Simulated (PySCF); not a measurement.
Lowest singlet excitation (eV) of eight silicon and germanium compounds: TDA-PBE beside TDA-LC-ωPBE, computed with PySCF for isolated molecules in the bases named; differences from unrounded values. The eight are the first of their class met in an unordered collection, after screening for sound electronic states; none was chosen by its value. Each molecule has one DFT geometry for both levels.

| molecule | basis | TDA-LC-ωPBE | TDA-PBE | difference |
|---|---|---|---|---|
| C₂H₅FO₂Si, SMILES C[Si@H](F)C(=O)O | def2-SVPD | 5.17 | 4.87 | -0.29 |
| C3H9ClSi2, SMILES C/C=C(/[SiH3])[SiH2]Cl | def2-SVPD | 5.87 | 5.01 | -0.87 |
| C4H12Si2, SMILES [SiH2]1C[SiH2]CCC1 | def2-SVPD | 8.10 | 6.38 | -1.72 |
| C3H6FNSi, SMILES [SiH2]1[C@H](F)CN=C1 | def2-SVPD | 4.48 | 4.09 | -0.39 |
| CH11NOSi3, SMILES [Si@H]([SiH3])(O[SiH2]N)C | def2-SVPD | 7.08 | 5.81 | -1.27 |
| C₂H₁₀O₂Si₂, SMILES O[Si@H](OC)C[SiH3] | def2-SVPD | 8.34 | 6.14 | -2.19 |
| Si(Me)2(Cl)2 (C2H6Cl2Si), SMILES C[Si](C)(Cl)Cl | def2-SVPD | 8.41 | 6.94 | -1.47 |
| Si(Cl)3(SMe) (CH3Cl3SSi), SMILES Cl[Si](Cl)(SC)Cl | def2-SVPD | 5.77 | 4.73 | -1.04 |

TDA-PBE lies below TDA-LC-ωPBE in 8 and above it in 0 of the eight; the mean signed difference is -1.15 and the largest -2.19 eV.
